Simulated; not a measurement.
H4HfO4 (SMILES [OH][Hf]([OH])([OH])[OH]), singlet, geometry from GFN2-xTB (such geometries of metal compounds can be far from the true shape) (core potentials on Hf); PBE/def2-SV(P) run with an electronic-structure code.

This input is right and runs as meant.

The input:
Input:
```yaml
crystal:
  periodic: [false, false, false]
  atoms:
    - {symbol: Hf, position_ang: [-0.00000000, -0.00000000, -0.00000000]}
    - {symbol: O, position_ang: [1.79081072, -0.22160625, -0.50114263]}
    - {symbol: H, position_ang: [2.00040917, 0.32543936, -1.26752251]}
    - {symbol: O, position_ang: [0.09737753, 0.18678386, 1.86088304]}
    - {symbol: H, position_ang: [1.01629506, 0.22252876, 2.15215851]}
    - {symbol: O, position_ang: [-0.59378873, 1.36890887, -1.13170657]}
    - {symbol: H, position_ang: [-1.45429680, 1.15011577, -1.50877946]}
    - {symbol: O, position_ang: [-1.29439952, -1.33408649, -0.22803385]}
    - {symbol: H, position_ang: [-1.56240743, -1.69808389, 0.62414347]}
basis:
  gaussian:
    orbitals: def2-SV_P_.json
hamiltonian:
  xc: pbe
```
The basis file holds def2-SV(P) in the JSON format of the Basis Set Exchange.

It converges to -350.93847 Eh.

Edit:
```diff
   xc: pbe
+accuracy: tight
```

Q: What happens when this is run?

A: accuracy has a value that isn't offered. The program stops before any SCF cycle: `Error: YAML parse error: error: line 18 column 1: unknown variant 'tight', expected one of low, medium, high`.

Edit:
```diff
   xc: pbe
+magnetization: {spin_polarized: true, initial_magnetization: 1}
```

Q: What does the program do after this edit?

A: initial_magnetization was given the multiplicity, not the unpaired electrons. The program stops before any SCF cycle: `Error: a molecule whose nuclei and cores have a total charge of 48 cannot have a net charge of 0 together with 1 unpaired electrons`.

Edit:
Input:
```diff
 hamiltonian:
-  xc: pbe
+  xc: pbbe
```

Q: What happens when this is run?

A: The functional is misspelt as pbbe. The program stops before any SCF cycle: `Error: YAML parse error: error: line 17 column 7: hamiltonian.xc: unknown variant 'pbbe', expected one of 'lda', 'lda-pw', 'pw92', 'pbe', 'pbesol', 'rpbe', 'revpbe', 'blyp', 'pbe0', 'revpbe0', 'b3lyp', 'b3lyp5', 'hse06', 'wpbeh', 'hiss', 'lc_wpbe', 'cam_b3lyp'`.

Edit:
```diff
   xc: pbe
+total_charge: 1
```

Q: What happens when this is run?

A: The charge was typed as 1. The run ends without an error, but with the wrong result: -350.56488 Eh against -350.93847 Eh for the correct input (234.4 kcal/mol). Signs: <S^2> 0.75 in place of 0.00.
